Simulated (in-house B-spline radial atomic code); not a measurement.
Orbital energies and mean radii along the 79-electron series, configuration [Xe] 4f14 5d10 5f1. The effective charge is n√(-2ε), a non-relativistic measure. Computed with a radial B-spline atomic code at the basis-set limit: non-relativistic Hartree-Fock, average of the configuration, point nuclei.

For ions that NIST doesn't list, the configuration is carried over from the isoelectronic series.

This level leaves out relativity, spin-orbit splitting included, which matters for heavy ions.

```json
{"ion": "Rg32+", "Z": "111", "energy of 4d (Eh)": "-91.147", "mean radius of 4d (bohr)": "0.27172", "energy of 4p (Eh)": "-103.94", "mean radius of 4p (bohr)": "0.28101", "energy of 4f (Eh)": "-73.18", "mean radius of 4f (bohr)": "0.25006", "energy of 5f (Eh)": "-33.705", "mean radius of 5f (bohr)": "0.58089", "effective charge of 4d": "54.006"}
{"ion": "Cn33+", "Z": "112", "energy of 4d (Eh)": "-94.677", "mean radius of 4d (bohr)": "0.26825", "energy of 4p (Eh)": "-107.66", "mean radius of 4p (bohr)": "0.27767", "energy of 4f (Eh)": "-76.443", "mean radius of 4f (bohr)": "0.24649", "energy of 5f (Eh)": "-35.525", "mean radius of 5f (bohr)": "0.56891", "effective charge of 4d": "55.042"}
{"ion": "Fl35+", "Z": "114", "energy of 4d (Eh)": "-101.93", "mean radius of 4d (bohr)": "0.26157", "energy of 4p (Eh)": "-115.29", "mean radius of 4p (bohr)": "0.27121", "energy of 4f (Eh)": "-83.161", "mean radius of 4f (bohr)": "0.23966", "energy of 5f (Eh)": "-39.291", "mean radius of 5f (bohr)": "0.54654", "effective charge of 4d": "57.112"}
{"ion": "Mc36+", "Z": "115", "energy of 4d (Eh)": "-105.65", "mean radius of 4d (bohr)": "0.25835", "energy of 4p (Eh)": "-119.21", "mean radius of 4p (bohr)": "0.26808", "energy of 4f (Eh)": "-86.617", "mean radius of 4f (bohr)": "0.23639", "energy of 5f (Eh)": "-41.236", "mean radius of 5f (bohr)": "0.53608", "effective charge of 4d": "58.146"}
{"ion": "Lv37+", "Z": "116", "energy of 4d (Eh)": "?", "mean radius of 4d (bohr)": "?", "energy of 4p (Eh)": "?", "mean radius of 4p (bohr)": "?", "energy of 4f (Eh)": "?", "mean radius of 4f (bohr)": "?", "energy of 5f (Eh)": "?", "mean radius of 5f (bohr)": "?", "effective charge of 4d": "?"}
{"ion": "Ts38+", "Z": "117", "energy of 4d (Eh)": "?", "mean radius of 4d (bohr)": "?", "energy of 4p (Eh)": "?", "mean radius of 4p (bohr)": "?", "energy of 4f (Eh)": "?", "mean radius of 4f (bohr)": "?", "energy of 5f (Eh)": "?", "mean radius of 5f (bohr)": "?", "effective charge of 4d": "?"}
{"ion": "Og39+", "Z": "118", "energy of 4d (Eh)": "-117.21", "mean radius of 4d (bohr)": "0.24915", "energy of 4p (Eh)": "-131.33", "mean radius of 4p (bohr)": "0.25913", "energy of 4f (Eh)": "-97.368", "mean radius of 4f (bohr)": "0.22712", "energy of 5f (Eh)": "-47.322", "mean radius of 5f (bohr)": "0.50717", "effective charge of 4d": "61.242"}
```

(1) Fill in the row of Lv37+.

(2) Fill in the row of Ts38+.

(3) How does the screening of 4d change?

Results:

(1) energy of 4d (Eh): -109.44; mean radius of 4d (bohr): 0.25521; energy of 4p (Eh): -123.18; mean radius of 4p (bohr): 0.26503; energy of 4f (Eh): -90.137; mean radius of 4f (bohr): 0.23322; energy of 5f (Eh): -43.223; mean radius of 5f (bohr): 0.52605; effective charge of 4d: 59.179.

(2) energy of 4d (Eh): -113.29; mean radius of 4d (bohr): 0.25215; energy of 4p (Eh): -127.22; mean radius of 4p (bohr): 0.26205; energy of 4f (Eh): -93.721; mean radius of 4f (bohr): 0.23013; energy of 5f (Eh): -45.252; mean radius of 5f (bohr): 0.51642; effective charge of 4d: 60.211.

(3) Z less the effective charge goes from 56.99 at Z = 111 to 56.76 at Z = 118.

Cost: 7 timed runs behind this needed 0.07 to 0.23 s of wall time each (median 0.11 s), on one thread (processor not recorded).
